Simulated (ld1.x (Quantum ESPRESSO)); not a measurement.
## No (Z = 102): PAW pseudisation with LDA (PZ), scalar-relativistic reference atom.

* Element: No (Z = 102)
* Generator: ld1.x (Quantum ESPRESSO) 7.5
* Type: PAW
* Functional: LDA (PZ)
* Relativity: scalar-relativistic
* Frozen core: [Rn]
* Valence charge: 16
* Reference configuration: 5f13.5 6d0.5 7s2 7p0
* Partial waves: 7s (bound): rcut 2.25, rcutus 2.80 bohr; 7s channel at 2.6 Ry: rcut 2.25, rcutus 2.80 bohr; 7p (bound, empty): rcut 2.85, rcutus 3.75 bohr; 7p channel at 0.45 Ry: rcut 2.85, rcutus 3.75 bohr; 6d (bound): rcut 2.85, rcutus 3.25 bohr; 6d channel at 0.3 Ry: rcut 2.85, rcutus 3.25 bohr; 5f (bound): rcut 0.80, rcutus 0.85 bohr; 5f channel at 0.6 Ry: rcut 0.80, rcutus 0.85 bohr
* Local potential: all-electron potential smoothed inside 0.75 bohr (lloc = -1)
* Core correction: Bessel-smoothed model core inside 0.65 bohr
* Augmentation charge: GAUSS, radius 0.60 bohr

All-electron outer shells of the reference configuration (LDA (PZ), scalar-relativistic, ld1.x):

| shell | level (eV) | outermost node (bohr) | outermost maximum (bohr) |
| --- | --- | --- | --- |
| 6s | -66.76 | 0.64 | 1.09 |
| 6p | -27.79 | 0.73 | 1.35 |
| 5f | -8.64 | 0.36 | 0.78 |
| 7s | -4.90 | 1.44 | 2.97 |
| 7p | -1.07 | 1.91 | 4.77 |
| 6d | -1.05 | 0.88 | 2.25 |

(1) Is a potential produced?

Results:

(1) No. ld1.x (Quantum ESPRESSO) 7.5 stopped with "new_paw_hamiltonian: negative rho": the spherical valence density built from the smooth waves and the augmentation charge turned negative at some radius.

The calculation behind this lasted 0.18 s of wall time on one thread (processor not recorded).
